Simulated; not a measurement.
Cm4+, 92 electrons, occupied as [Hg] 5f6 6p4 7s2 (not the ground configuration). Calculated with a radial shooting solver on a logarithmic mesh with Libxc functionals: scalar-relativistic Kohn-Sham, PBE, spin-polarised, spherical densities, point nucleus; open shells are filled with parallel spins first (spin-orbit coupling, left out, can overturn this in heavy ions).

Local quantities along the radius. ELF = 1/(1 + alpha^2) is the electron localisation function; alpha = (tau - tau_W)/tau_unif compares the Pauli kinetic energy density with that of the uniform gas (summed over spins). tau is taken from the large components.

r (bohr),ELF,alpha
0.001546,0.999,0.02617
0.002095,0.999,0.03352
0.002862,0.998,0.04627
0.003878,0.995,0.06902
0.005299,0.987,0.1162
0.007181,0.954,0.2194
0.00981,0.817,0.4737
0.0133,0.506,0.9883
0.01816,0.334,1.411
0.02462,0.488,1.025
0.03363,0.721,0.6224
0.04558,0.696,0.6611
0.06227,0.400,1.225
0.08439,0.445,1.116
0.1153,0.701,0.6538
0.1562,0.479,1.043
0.2135,0.387,1.258
0.2893,0.710,0.6394
0.3952,0.492,1.016
0.5356,0.367,1.313
0.7317,0.640,0.7502
0.9917,0.484,1.033
1.355,0.490,1.021
1.836,0.325,1.443
2.508,0.242,1.772
3.4,0.748,0.5807
4.644,0.952,0.2241
6.294,0.962,0.1995

On this mesh the ELF has minima near r = 0.018, 0.072, 0.18, 0.46, 1.2, 2.2 bohr, which separate the shells, and maxima near 0.039 (0.75), 0.12 (0.70), 0.29 (0.71), 0.73 (0.64), 1.4 (0.49), 5.4 (0.97).

Timing: the run behind this took 0.57 s of wall time on one thread of Arm Neoverse N1. The host was shared, so the time is rough.
